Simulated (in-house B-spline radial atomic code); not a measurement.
Successive ionisation energies of berkelium; each step leads to the configuration of the next row (after the last: [Ar] 3d3/2(2)). Dirac energy differences include first-order Breit, QED and recoil terms. NIST's values go from ground level to ground level; the uncertainty of those that are theory runs from under 0.1 % in few-electron ions to several per cent in heavy many-electron ones. Computed with a B-spline radial code for spherical atoms: Dirac-Hartree-Fock, jj configuration that fills j = l - 1/2 first, finite nuclei.

A number in brackets counts the electrons of a j subshell.

```
  ion           configuration  ionisation energy (eV)  tabulated value (eV)    tabulated kind  computed minus tabulated (eV)  highest orbital  largest mean radius (bohr)
Bk69+               [Ar] 3d10                  8495.9                  8500  tabulated theory                             -4            3d5/2                     0.14202
Bk70+  [Ar] 3d3/2(4) 3d5/2(5)                  8677.7                  8670  tabulated theory                              8            3d5/2                     0.14143
Bk71+  [Ar] 3d3/2(4) 3d5/2(4)                  8861.1                  8850  tabulated theory                             11            3d5/2                     0.14084
Bk72+  [Ar] 3d3/2(4) 3d5/2(3)                  9046.0                  9050  tabulated theory                             -4            3d5/2                     0.14025
Bk73+  [Ar] 3d3/2(4) 3d5/2(2)                  9232.6                  9240  tabulated theory                             -7            3d5/2                     0.13967
Bk74+  [Ar] 3d3/2(4) 3d5/2(1)                  9420.6                  9420  tabulated theory                              1            3d5/2                     0.13909
Bk75+           [Ar] 3d3/2(4)                  9879.4                  9880  tabulated theory                             -1            3d3/2                     0.13852
Bk76+           [Ar] 3d3/2(3)                 10077.4                 10070  tabulated theory                              7            3d3/2                     0.13788
```

Time and hardware: 9 timed runs behind this took 0.27 to 0.84 s of wall time each (median 0.36 s), on one thread (processor not recorded).
